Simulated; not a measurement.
Someone proposes this structure and relaxes it. SiF2Cl2, start shape: square pyramidal with the centre at the apex.

```xyz
5

Si     0.0811     0.0811     0.6402
F      1.5944     0.0811    -0.0655
F      0.0811     1.5944    -0.0655
Cl    -1.8376     0.0811    -0.2545
Cl     0.0811    -1.8376    -0.2545
```
Charge 0, spin multiplicity 1.

Calculation: PBE0/def2-TZVP, restricted as run.

After 8 energy evaluations the energy has fallen by 88.7 kcal/mol and the intended bonds are there, in a shape that is square planar, trans Cl/F, Cl/F. The end point (C2v): first-order saddle, 179i cm⁻¹. The lowest imaginary mode moves mainly F2, F3. The symmetry of the start probably held the run here.
Pushed off the saddle, the structure relaxes by a further 60.3 kcal/mol and now the bonds are those of the previous point, in a shape that is tetrahedral (now against before: Cl–Si 2.01 against 2.07 Å; sorted bond angles differing by up to 69°). The end point (C2v): minimum.

Final geometry:
```xyz
5

Si     0.0557     0.0557     0.0072
F      1.2439     0.3116    -0.9878
F      0.1728     1.1051     1.1701
Cl    -1.6855     0.3240    -0.9557
Cl     0.2132    -1.7963     0.7664
```

Bonds are judged by distance (1.2 times the sum of covalent radii, 1.32 for bridging hydrogen, 1.5 where pieces are held stiffly; atoms across a flat four-ring of two O, N, S or halogen bridges, and doubly bridged s-block atoms, are not joined).
